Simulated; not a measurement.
Geometry (Å), basis aug-cc-pVDZ:
```xyz
3

C      0.05376    -0.05495     0.69376
F      0.56897     0.96305    -0.20190
F     -0.60482    -0.92641    -0.26060
```

Output of a run of the program:

```
Functional definition: HF
integrals: 0.07 GiB planned
658 factors; integrals over basis functions are off by at most 6.7e-4 eV
mean field: 0.14 GiB planned
mean field evaluation 1: about -6437.1523 eV, gradient 2.1e1 eV
mean field evaluation 2: about -6437.1538 eV, gradient 2.1e1 eV
mean field evaluation 4: about -6440.1070 eV, gradient 3.2e0 eV
mean field evaluation 8: about -6440.4868 eV, gradient 1.3e-1 eV
mean field evaluation 16: about -6440.1046 eV, gradient 3.2e0 eV
mean field evaluation 32: about -6439.3525 eV, gradient 5.7e0 eV
mean field evaluation 64: about -6437.2513 eV, gradient 1.3e-3 eV
mean field evaluation 96: about -6437.1451 eV, gradient 2.2e-1 eV
mean field -6440.48691769 eV, -236.6835287064 hartree, gradient 1.8e-6 eV, S^2 0.770707; 3 other end points of the search recorded, 0 dependent functions left out
determinant -6440.48691769 eV, -236.6835287064 hartree, with singles and doubles -6455.39039003 eV, -237.2312212129 hartree
determinant -6437.31023416 eV, -236.5667877399 hartree, with singles and doubles -6452.53740688 eV, -237.1263760158 hartree
determinant -6437.25134619 eV, -236.5646236469 hartree, with singles and doubles -6452.50940855 eV, -237.1253470964 hartree
3 core orbitals not correlated
reference -6440.48691769 eV, -236.6835287064 hartree; 10, 9 occupied and 56, 57 virtual orbitals, 658 factors
densities: 0.45 GiB planned
second order -14.55227204 eV of doubles, -0.00000000 eV of singles
coupled cluster: 0.34 GiB planned
cycle   1  -14.90656838 eV  change   -3.1e-3 eV  update   1.9e-3
cycle   2  -14.90607926 eV  change    4.9e-4 eV  update   1.4e-3
cycle   3  -14.90591340 eV  change    1.7e-4 eV  update   9.0e-4
cycle   4  -14.90640648 eV  change   -4.9e-4 eV  update   2.5e-4
cycle   5  -14.90673067 eV  change   -3.2e-4 eV  update   9.8e-5
cycle   6  -14.90679910 eV  change   -6.8e-5 eV  update   3.3e-5
cycle   7  -14.90682448 eV  change   -2.5e-5 eV  update   1.8e-5
cycle   8  -14.90680679 eV  change    1.8e-5 eV  update   8.0e-6
cycle   9  -14.90679084 eV  change    1.6e-5 eV  update   2.9e-6
cycle  10  -14.90679306 eV  change   -2.2e-6 eV  update   1.1e-6
perturbative correction -0.45734316 eV, -0.0168070512 hartree
the calculation of the forces begins
Total energy: -6455.85105392 eV, -237.2481502985 hartree
Atom 0 at     0.053764    -0.054955     0.693756 Å, force     0.056847    -0.058106     0.733537 eV/Å
Atom 1 at     0.568972     0.963050    -0.201899 Å, force     0.181242     0.366555    -0.356282 eV/Å
Atom 2 at    -0.604815    -0.926414    -0.260605 Å, force    -0.238090    -0.308450    -0.377254 eV/Å
Dipole moment:    -0.033504     0.034246    -0.432328 e Å
```

Problem. Write an input that produces this run.

Solution. Several could match; the one computed here: 
Input:
```yaml
crystal:
  periodic: [false, false, false]
  atoms:
    - {symbol: C, position_ang: [0.05376432, -0.05495473, 0.69375621]}
    - {symbol: F, position_ang: [0.56897243, 0.96305033, -0.20189947]}
    - {symbol: F, position_ang: [-0.60481531, -0.92641384, -0.26060467]}
basis:
  gaussian:
    orbitals: aug-cc-pVDZ
total_charge: -1
magnetization: {spin_polarized: true, initial_magnetization: 1}
correlation: {method: ccsd_t, electrons: outside_noble_gas}
output: {forces: true}
```
